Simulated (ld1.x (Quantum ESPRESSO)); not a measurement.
## cobalt: ultrasoft pseudisation with Wu–Cohen, scalar-relativistic reference atom.

| Quantity | Value |
| --- | --- |
| Element | cobalt |
| Generator | ld1.x (Quantum ESPRESSO) 7.5 |
| Type | ultrasoft |
| Functional | Wu–Cohen |
| Relativity | scalar-relativistic |
| Frozen core | [Ar] |
| Valence charge | 9 |
| Reference configuration | 3d8 4s1 4p0 |
| Partial waves | 4s (bound): rcut 2.10, rcutus 2.85 bohr; 4s channel at 1.05 Ry: rcut 2.10, rcutus 2.85 bohr; 4p (bound, empty): rcut 2.45, rcutus 3.10 bohr; 4p channel at -0.16 Ry: rcut 2.45, rcutus 3.10 bohr; 3d (bound): rcut 1.50, rcutus 1.95 bohr; 3d channel at 3.85 Ry: rcut 1.50, rcutus 1.95 bohr |
| Local potential | all-electron potential smoothed inside 1.45 bohr (lloc = -1) |
| Core correction | Bessel-smoothed model core, default radius (core density twice the valence density) |
| Augmentation charge | PSQ, radius 1.50 bohr |

Task: Estimate the cutoffs (Ry, on a coarse ladder) from which the occupation-weighted sum of valence levels, in a spherical-Bessel basis at the reference potential, stays within 10 and 1 mRy of its value at 400 Ry.

Result: 30 Ry and 45 Ry.

Task: Does the potential have ghost states?

Result: Ghost state, extra bound levels that the all-electron valence spectrum of the same l lacks: s at -8.0 eV. A true bound ghost makes a file unfit for plane-wave use.

Task: Is the overlap operator S = 1 + Σ q|β⟩⟨β| positive definite (Bessel basis up to 400 Ry)?

Result: Yes: its lowest eigenvalue is 0.23 (s channel).

Task: Which valence shell sets the plane-wave cutoff?

Result: 3d: its level needs 30 Ry to come within 1 mRy, against 6 Ry for 4s.

Task: Tests: 3d7 4s2 4p0; 3d7 4s1 4p0; 3d7 4s0 4p0; 3d7 4s1.5 4p0; 3d5 4s0 4p0; 3d7.5 4s1.5 4p0; 3d6 4s2 4p0. Which has the largest error in its energy relative to the reference configuration, and how large is it?

Result: 3d5 4s0 4p0, with -1815 meV (all-electron minus pseudo) on +118.19 eV.

Time and hardware: the calculation behind this took 1.7 s of wall time on one thread (processor not recorded).
